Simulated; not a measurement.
Species: the einsteinium ion Es2+. Configuration: [Rn] 5f11. Method: Dirac Kohn-Sham, XLYP, spin-unpolarised, spherical densities, point nucleus; open shells fill j = l - 1/2 first; computed with a radial shooting solver on a logarithmic mesh with Libxc functionals.

Normalised radial functions P(r) = r R(r) (large component), r in bohr:

```
   r/bohr * 5d5/2, o 5f5/2, + 5f7/2 (the largest magnitude, 1.23, reaches the edge; | marks zero, & curves that meet)
0.0005075                             &
0.0007879                             &
 0.001233                             &
 0.001915                             &
 0.002973                             &
 0.004617                             &
 0.007226                             &
  0.01122                             &
  0.01742                             &*
  0.02727                             &  *
  0.04234                             |&     *
  0.06574                             | &        *
   0.1021                             |    +o   *
   0.1598                         *   |         &
   0.2481            *                |         +o
   0.3852                            o&
   0.6029           o+                |                          *
   0.9361       &                     |                      *
    1.453              +o             |      *
    2.257                      +o     |*
    3.532                           & *
    5.484                             &
```

5d5/2: eigenvalue -139.50 eV, 2 radial nodes at r = 0.144, 0.385 bohr, <r> = 0.771 bohr, 90 % of the charge inside 1.12 bohr. 5f5/2: eigenvalue -19.560 eV, 1 radial node at r = 0.375 bohr, <r> = 1.13 bohr, 90 % of the charge inside 1.83 bohr. 5f7/2: eigenvalue -17.775 eV, 1 radial node at r = 0.381 bohr, <r> = 1.18 bohr, 90 % of the charge inside 1.92 bohr.

Cost: the calculation behind this took 0.24 s of wall time on one thread (processor not recorded).
